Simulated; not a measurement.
Exchange energies: the exact (Fock) value of the Kohn-Sham orbitals and density-functional approximations, as 100 (|E| - |E exact|)/|E exact|, negative where the magnitude is too small. Species: Og [Rn] 5f14 6d10 7s2 7p6; Cd2+ [Kr] 4d10. Calculated with a radial shooting solver on a logarithmic mesh with Libxc functionals: non-relativistic Kohn-Sham, LDA (Slater exchange, Perdew-Wang correlation), spin-polarised, spherical densities, point nucleus. Every spin shell is full or empty, so the densities are truly spherical. Functionals are evaluated on that one density, not self-consistently.

| functional | Og | Cd2+ |
|---|---|---|
| exact (hartree) | -645.651 | -148.397 |
| LDA | -3.22 | -4.94 |
| B88 | +0.01 | +0.02 |
| PBE | -0.35 | -0.44 |
| PBEsol | -1.57 | -2.30 |
| revPBE | -0.30 | -0.29 |
| RPBE | -0.27 | -0.23 |
| PW86 | -0.54 | -0.18 |
| AM05 | -3.08 | -4.59 |
| SOGGA | -1.57 | -2.31 |
| B86b | -0.06 | -0.01 |
| EV93 | -0.63 | -0.27 |
| TPSS | -0.54 | -0.27 |
| Tao-Mo | -0.84 | -0.80 |
| TASK | -1.60 | -2.24 |
| MVS | -0.03 | +0.08 |

Of two timed runs behind this, the shorter needed 0.28 s of wall time and the longer 0.52 s, on one thread (processor not recorded).
